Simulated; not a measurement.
Reading a saddle point

A first-order saddle point of CH₅AlCl₂O, singlet, PBE0-D4/def2-TZVP, with one imaginary mode of 1228i cm⁻¹:

Al1  (-1.371, 0.382, -0.188)
H2  (-1.572, -1.105, 0.716)
Cl3  (-1.368, 0.018, -2.249)
Cl4  (-2.516, 1.943, 0.583)
H5  (-0.564, -0.846, 0.817)
O6  (0.233, 0.085, 0.577)
C7  (1.534, -0.092, 0.036)
H8  (1.954, 0.887, -0.201)
H9  (2.165, -0.575, 0.783)
H10  (1.506, -0.697, -0.873)
(Å)

Program: an electronic-structure code. Basis: def2-TZVPP and def2-QZVPP. Cores are frozen in the correlated methods. Extrapolation: Hartree–Fock as exp(−7.88 √X), correlation as X^−2.97.

**Question.** Which contacts change along the imaginary mode, and what lies on either side? (Judge from chemistry; the calculation decides.)

**Answer.** By the calculation: The step is AlHCl₂ ([Cl][AlH][Cl]) + CH₄O ([CH3][OH]) → CH₃AlCl₂O ([CH3][O][Al]([Cl])[Cl]) + H₂, with the molecules in contact on both sides. Shortening one way: Al1–O6, H2–H5; lengthening the same way: Al1–H2, H5–O6.
| pair | one side (Å) | saddle (Å) | other side (Å) |
| --- | --- | --- | --- |
| Al1–O6 | 1.94 | 1.80 | 1.67 |
| H2–H5 | 2.80 | 1.05 | 0.76 |
| Al1–H2 | 1.57 | 1.75 | 2.33 |
| H5–O6 | 0.96 | 1.25 | 2.67 |

**Question.** Which side is lower, and how far does the saddle lie above each? (To be estimated.)

**Answer.** By the calculation: The side with Al1–H2, H5–O6 short is lower by 4.0 kJ/mol; the saddle lies 97.9 kJ/mol above it and 93.9 kJ/mol above the other (CCSD(T) at an estimated basis limit (MP2 extrapolated from triple and quadruple zeta, plus CCSD(T) − MP2 in triple zeta); electronic energies).

No T1 diagnostic of these runs exceeds 0.011.

The step is the kind of ligand exchange by which a precursor binds to a hydroxyl group, or is hydrolysed, in atomic layer deposition of oxides.

Labels in which every atom is bracketed show which atoms are joined, not bond orders.

For scale, one of the runs: CCSD(T)/def2-TZVPP, 258 basis functions, launched by `dft run in.yaml --threads 8 --pin off --events-out ev --progress --plain --max-ram 19148MiB`. Hardware: 8 CPU threads of an Arm Neoverse V1, shared host. Wall time 110 s; peak host memory 5.6 GiB.
